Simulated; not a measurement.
`FBB(F)F` + `CN[CH2][GeH3]` → `CNB(F)F` + `FB[CH2][GeH3]`  (redistribution)

Isolated molecules relaxed with PBE0-D4/def2-TZVP; ΔE leaves out vibrations. CBS: MP2 limit from def2 TZ/QZ plus the TZ coupled-cluster correction, frozen cores. Functionals use def2-TZVPP. B3LYP here is the variant with VWN-RPA as its local correlation; programs differ in this. For Ge outer-core shells are correlated without core-valence functions, which leaves a few kJ/mol of doubt a bond. Scalar relativity is left out up to krypton. One conformer a species, not always the lowest.

```
        level  ΔE (kcal/mol)
     B3LYP-D4          -61.1
HF/def2-QZVPP          -62.8
```

**Question.** What does CCSD(T)/CBS give? (Best estimate.)

**Answer.** The calculation gave: -61.3 kcal/mol. The listed levels differ from it by 0.2, -1.5 kcal/mol.

Largest T1 diagnostic among the species: 0.014.

From PBE to PBE0 (25 % exact exchange), in def2-TZVPP and without D4, ΔE moves by −2.1 kcal/mol.

CCSD(T)/CBS has its own doubt, a few kJ/mol and more with outer-core shells, so smaller differences from it don't rank the levels.

Wall-clock times of runs on species here (6 to 13 atoms): PBE0-D4/def2-TZVPP single point (4 runs), 1.9 to 4.1 s each; PBE0-D4/def2-TZVP vibrational analysis (3 runs), 63 s to 2.9 min each. They ran on 2 to 4 threads of Arm Neoverse V1 or virtual AMD Turin (where recorded). Some hosts were shared, so the times are rough. The program was a development build.
